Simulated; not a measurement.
Th-, configuration [Rn] 6d3 7s2. All-electron calculation, scalar-relativistic Kohn-Sham, PBE, spin-unpolarised, spherical densities, finite nucleus; Fermi nuclear charge, rms radius 5.7848 fm; hard spherical wall at 10 bohr. Program: a radial shooting solver on a logarithmic mesh with Libxc functionals.

Radial electron density D(r) = 4 pi r^2 rho(r):

```
   r/bohr * D(r) (the largest magnitude, 176, reaches the edge; | marks zero)
 0.002267 |                *
 0.002639 |                   *
 0.003097 |                      *
 0.003605 |                         *
 0.004231 |                             *
 0.004925 |                                *
 0.005734 |                                   *
 0.006728 |                                      *
 0.007833 |                                       *
 0.009192 |                                       *
   0.0107 |                                       *
  0.01256 |                                     *
  0.01462 |                                    *
  0.01702 |                                   *
  0.01997 |                                   *
  0.02325 |                                     *
  0.02729 |                                          *
  0.03176 |                                               *
  0.03728 |                                                    *
  0.04339 |                                                      *
  0.05052 |                                                    *
  0.05928 |                                                *
  0.06902 |                                            *
  0.08099 |                                           *
  0.09429 |                                              *
   0.1106 |                                                   *
   0.1288 |                                                   *
     0.15 |                                              *
    0.176 |                                     *
   0.2049 |                               *
   0.2404 |                                *
   0.2799 |                                    *
   0.3284 |                                    *
   0.3824 |                             *
   0.4451 |                    *
   0.5224 |              *
   0.6081 |           *
   0.7136 |          *
   0.8308 |        *
   0.9749 |      *
    1.135 |    *
    1.321 |  *
    1.551 |  *
    1.805 | *
    2.118 | *
    2.466 |*
    2.894 |*
    3.369 |*
    3.922 *
    4.602 *
    5.358 *
    6.288 *
     7.32 *
     8.59 *
```

D(r) has 4 maxima, at r = 0.00897, 0.0437, 0.122, 0.303 bohr, and minima at 0.0179, 0.0772, 0.217 bohr, inside which lie 1.84, 10.87, 30.15 electrons.

The run behind this needed 0.22 s (wall time) on one thread (processor not recorded).
